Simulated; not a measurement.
All values below come from r2SCAN0/cc-pVTZ // B3LYP-D3(BJ)/def2-TZVP.

Input:
```yaml
crystal:
  periodic: [false, false, false]
  atoms:
    - { symbol: B, position_ang: [-0.063982, 0.502577, 0.0] }
    - { symbol: O, position_ang: [1.066108, -0.221427, 0.0] }
    - { symbol: H, position_ang: [-1.002126, -0.28115, 0.0] }
basis:
  gaussian: { orbitals: cc-pVTZ }
hamiltonian:
  xc: r2scan0
magnetization:
  spin_polarized: true
  initial_magnetization: 2
```

Output:

```
WARN dft: RAYON_NUM_THREADS=2 ignored (pool sized by the plan → 2); use --threads N
Functional definition: r2SCAN0
439 factors; their error is unknown
mean field evaluation 1: about -2733.3796 eV, gradient 2.0e1 eV
mean field evaluation 2: about -2731.3883 eV, gradient 3.1e1 eV
mean field evaluation 4: about -2734.9717 eV, gradient 1.2e0 eV
mean field evaluation 8: about -2734.9909 eV, gradient 2.0e-1 eV
mean field evaluation 16: about -2734.9911 eV, gradient 6.4e-5 eV
mean field -2734.99111324 eV, -100.5090695681 hartree, gradient 3.1e-5 eV, S^2 2.006418; 1 other end points of the search recorded, 0 dependent functions left out
reference -2734.99112111 eV, -100.5090698573 hartree; 8, 6 occupied and 66, 68 virtual orbitals, 439 factors
Total energy: -2734.99112111 eV, -100.5090698573 hartree
```
